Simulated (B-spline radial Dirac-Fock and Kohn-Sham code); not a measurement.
# Characteristic X-ray lines: Th

System: the Th atom, [Rn] 6d3 7s1 (an excited configuration).

Input of the calculation (task.json; shells as n, l, electrons):

```json
{"items": [{
  "Z": 90,
  "q": 0,
  "cfg": [[1, 0, 2], [2, 0, 2], [2, 1, 6], [3, 0, 2], [3, 1, 6], [3, 2, 10], [4, 0, 2], [4, 1, 6], [4, 2, 10], [4, 3, 14], [5, 0, 2], [5, 1, 6], [5, 2, 10], [6, 0, 2], [6, 1, 6], [6, 2, 3], [7, 0, 1]],
  "A": 232,
  "rrms": 5.7848,
  "do": ["binding"]
}]}
```

Command: `python xray_run.py task.json out`

Calculated with a radial B-spline solver, using ΔSCF Dirac-Fock with Breit, self-energy and vacuum polarisation, finite nucleus, configuration average. A line energy is the difference of two single-hole energies; the list is a selection of electric-dipole transitions between resolved j subshells. Correlation energy is missing from these numbers.

```
 line  energy (keV)  wavelength (Å)
 Kβ2'       108.669         0.11409
Kβ2''       108.465         0.11431
  Kβ1       105.589         0.11742
  Kβ3       104.805         0.11830
  Kα1        93.342         0.13283
  Kα2        89.950         0.13784
  Lγ4        20.288         0.61112
  Lγ6        19.598         0.63263
  Lγ3        19.504         0.63569
  Lγ2        19.300         0.64240
  Lγ1        18.974         0.65345
  Lγ5        18.356         0.67543
```
